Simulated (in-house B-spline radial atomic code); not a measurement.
Bk5+: [Xe] 4f14 5d10 5f7 6s2 (6p1/2)2 (6p3/2)3 (with a hole in an inner shell)

All numbers are computed (Dirac-Hartree-Fock, average of the jj configuration; Fermi nucleus of rms radius 5.81532 fm) with a radial B-spline atomic code at the basis-set limit, not measured.

Z_r = [3n² - l(l+1)]/(2<r>); Z_e = n√(-2ε); the last column is Slater's effective charge. Values are occupation-weighted means over j. An effective charge above Z reflects the relativistic contraction of the inner shells.

| shell | electrons | ε (eV) | <r> (bohr) | Z_r | Z_e | Slater |
| --- | --- | --- | --- | --- | --- | --- |
| 1s | 2 | -132620 | 0.0126 | 119.03 | 98.73 | 96.70 |
| 2s | 2 | -25528 | 0.05201 | 115.37 | 86.63 | 92.85 |
| 2p | 6 | -21305 | 0.0491 | 101.84 | 79.14 | 92.85 |
| 3s | 2 | -6688.7 | 0.1356 | 99.52 | 66.52 | 85.75 |
| 3p | 6 | -5497.2 | 0.1401 | 89.22 | 60.30 | 85.75 |
| 3d | 10 | -4336.2 | 0.1296 | 81.03 | 53.56 | 75.85 |
| 4s | 2 | -1849.5 | 0.2934 | 81.79 | 46.64 | 69.25 |
| 4p | 6 | -1449.5 | 0.3153 | 72.94 | 41.29 | 69.25 |
| 4d | 10 | -1012.4 | 0.3289 | 63.85 | 34.50 | 57.85 |
| 4f | 14 | -590.13 | 0.3213 | 56.02 | 26.34 | 46.45 |
| 5s | 2 | -483.01 | 0.6053 | 61.95 | 29.79 | 39.35 |
| 5p | 6 | -351.82 | 0.6769 | 53.92 | 25.43 | 39.35 |
| 5d | 10 | -200.49 | 0.7888 | 43.74 | 19.19 | 25.85 |
| 6s | 2 | -121.73 | 1.303 | 41.45 | 17.95 | 13.65 |
| 6p | 5 | -86.49 | 1.528 | 34.68 | 15.13 | 13.65 |
| 5f | 7 | -69.683 | 1.084 | 29.06 | 11.32 | 16.90 |

The least bound orbital is 5f7/2 at -68.92 eV, while the most diffuse is 6p3/2 (<r> = 1.604 bohr against 1.093 bohr): energy order and size order differ.

For the 1s electron the small component carries 14.4 % of the norm, the zero-frequency Breit interaction raises the level by 616.2 eV, self-energy by 435.9 eV, and vacuum polarisation lowers it by 117.9 eV.

Time and hardware: the run behind this took 1.8 s of wall time on one thread (processor not recorded).
